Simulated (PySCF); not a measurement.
Solvent effects on NMR parameters

Atom-mapped SMILES (the numbers label the heavy atoms): `[SiH3:1][C:2]#[C:3][SiH3:4]`; H(Xn) means a hydrogen on atom n.

GIAO PBE0/pcSseg-1 in PySCF on one PBE0-D3(BJ)/def2-SVP conformer, non-relativistic, equivalent nuclei averaged. Solvents enter as an IEF-PCM continuum (benzene with ε = 2.3, dichloromethane with ε = 8.9) around the gas-phase geometry. Shifts are referred to TMS computed in the same medium.

Gas phase, δ in ppm: Si1/Si4 -96.2, C2/C3 114.7, H(Si1)/H(Si4) 4.18. Dipole moment 0.01 D.

(1) How does each δ change in the continuum?

(2) Which of the listed nuclei move most (in ppm), and what does the model miss?

Results:

(1) 
```
        atoms                        environment  Δδ, benzene  Δδ, dichloromethane
      Si1/Si4           silicon bonded to C, 3 H          0.0                 -0.1
        C2/C3                      alkyne carbon         +0.8                 +1.6
H(Si1)/H(Si4)  hydrogen on a silicon bonded to C         0.00                 0.00
```

Changes are relative to the gas phase.

(2) C2/C3 (alkyne carbon, +1.6 ppm) in dichloromethane. A continuum only polarises the solute; specific hydrogen bonds, the anisotropy of aromatic solvents and changes of geometry or conformer are outside it.

Time and hardware: 3 timed runs behind this (PBE0/pcSseg-1 NMR shielding; inputs of 10 atoms) needed 6.5 to 13 s of wall time each, on one thread of Intel Xeon Platinum 8488C (where recorded). Some hosts were shared, so the times are rough.
